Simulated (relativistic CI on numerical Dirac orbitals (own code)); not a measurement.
**Radial parameters of At25+**

These numbers are calculated, not measured: Dirac-Coulomb-Breit CI, orbitals from a KLI potential per configuration, a model potential for QED, unscaled Slater integrals (own radial code, finite nucleus).

Slater integrals F^k, G^k are unscaled and averaged over j, outside the closed core [Kr]; ζ comes from projecting the Hamiltonian with its Breit term on Σ l·s of the shell.

- 4d10.4f13.5s: ζ(4f) = 15201, G^3(4f,5s) = 40285 cm⁻¹; <r>(4f) = 0.393, <r^2>(4f) = 0.1795, <r>(5s) = 0.705, <r^2>(5s) = 0.5535 (bohr units).
- 4d10.4f12.5s2: F^2(4f,4f) = 264630, F^4(4f,4f) = 171190, F^6(4f,4f) = 124760, ζ(4f) = 15532 cm⁻¹; <r>(4f) = 0.3895, <r^2>(4f) = 0.1762 (bohr units).
- 4d10.4f13.5p: ζ(4f) = 15253, F^2(4f,5p) = 106730, G^2(4f,5p) = 34385, G^4(4f,5p) = 31802, ζ(5p) = 232280 cm⁻¹; <r>(4f) = 0.3927, <r^2>(4f) = 0.1793, <r>(5p) = 0.7573, <r^2>(5p) = 0.6409 (bohr units).

Averages of the first 10 configurations, taken without configuration mixing, which lowers the lowest level and can move excited configurations by several eV; other configurations of the list can lie among them:

```json
{"Configuration": "4d10.4f14", "Parity": "even", "States": "1", "Average energy above the lowest level (eV)": "0.2"}
{"Configuration": "4d10.4f13.5s", "Parity": "odd", "States": "28", "Average energy above the lowest level (eV)": "77.4"}
{"Configuration": "4d10.4f12.5s2", "Parity": "even", "States": "91", "Average energy above the lowest level (eV)": "164.8"}
{"Configuration": "4d10.4f13.5p", "Parity": "even", "States": "84", "Average energy above the lowest level (eV)": "161.0"}
{"Configuration": "4d10.4f12.5s.5p", "Parity": "odd", "States": "1092", "Average energy above the lowest level (eV)": "245.3"}
{"Configuration": "4d10.4f12.5p2", "Parity": "even", "States": "1365", "Average energy above the lowest level (eV)": "332.1"}
{"Configuration": "4d10.4f12.5s.5d", "Parity": "even", "States": "1820", "Average energy above the lowest level (eV)": "353.7"}
{"Configuration": "4d10.4f13.5d", "Parity": "odd", "States": "140", "Average energy above the lowest level (eV)": "266.5"}
{"Configuration": "4d10.4f12.5p.5d", "Parity": "odd", "States": "5460", "Average energy above the lowest level (eV)": "437.9"}
{"Configuration": "4d9.4f13.5s2", "Parity": "odd", "States": "140", "Average energy above the lowest level (eV)": "475.7"}
```

Timing: the calculation behind this took 1.4 s of wall time on one thread (processor not recorded).
